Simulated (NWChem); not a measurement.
System: C₂H₁₀BN; SMILES of its parts B.CNC

Input file for NWChem:

```
start job
memory heap 200 mb stack 900 mb global 1100 mb
geometry units angstroms noautosym nocenter noautoz
  B      0.107118     1.577303     0.000000
  H     -0.375533     2.058246    -1.028030
  H      1.341694     1.574045     0.000000
  H     -0.375533     2.058246     1.028030
  C      0.104191    -0.701761    -1.226236
  N     -0.337372    -0.000814     0.000000
  C      0.104191    -0.701761     1.226236
  H     -0.236623    -1.757785    -1.235929
  H      1.208979    -0.664648    -1.264845
  H     -0.290167    -0.161431    -2.105034
  H     -1.368194     0.016715     0.000000
  H     -0.236623    -1.757785     1.235929
  H      1.208979    -0.664648     1.264845
  H     -0.290167    -0.161431     2.105034
end
basis spherical
  * library 6-31g*
end
dft
  xc xcamb88 1.00 lyp 0.81 vwn_5 0.19 hfexch 1.00
  cam 0.33 cam_alpha 0.19 cam_beta 0.46
  iterations 150
end
property
  efieldgrad
end
task dft property
```

Structure relaxed at the PBE-D3(BJ)/def2-SVP level. Not confirmed as a minimum by frequencies.

Vzz is the largest principal value of the second derivative of the potential at the nucleus (NWChem prints the opposite sign); η is the asymmetry. Non-relativistic.

Atoms are numbered as in the input.

Problem. Give the results of this calculation. (CAM-B3LYP/6-31G* (spherical d).) Quantities: Vzz B1 (a.u.); η B1; Vzz N6 (a.u.); η N6.

Solution. 
- Vzz B1 (a.u.) = 0.232
- η B1 = 0.02
- Vzz N6 (a.u.) = -0.578
- η N6 = 0.15
